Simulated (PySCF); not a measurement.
Method: TPSSh-D3(BJ)/def2-TZVP // BP86-D3(BJ)/def2-SVP (PySCF). Gas-phase values, no solvent. One relaxed conformer stands for a flexible species; it need not be the lowest. 

Reference species: [Zr(OCH3)3(H)] (neutral, multiplicity 1).

```json
{
 "HOMO": "-6.76 eV",
 "charge on the central atom (Mulliken)": "1.45 e",
 "coordination_number": "4",
 "HOMO–LUMO gap": "6.24 eV"
}
```

Changed species: [Zr(OCH3)4] (0 of 4 OCH3 replaced by H; the reference has 1 of 4 OCH3 replaced by H).

What does the change do to the HOMO, charge on the central atom (Mulliken), coordination number and HOMO–LUMO gap?

the HOMO rises by 0.06 eV, to -6.70 eV; the charge on the central atom (Mulliken) goes up by 0.32 e, to 1.77 e; the coordination number stays essentially unchanged; the HOMO–LUMO gap rises by 0.39 eV, to 6.63 eV.
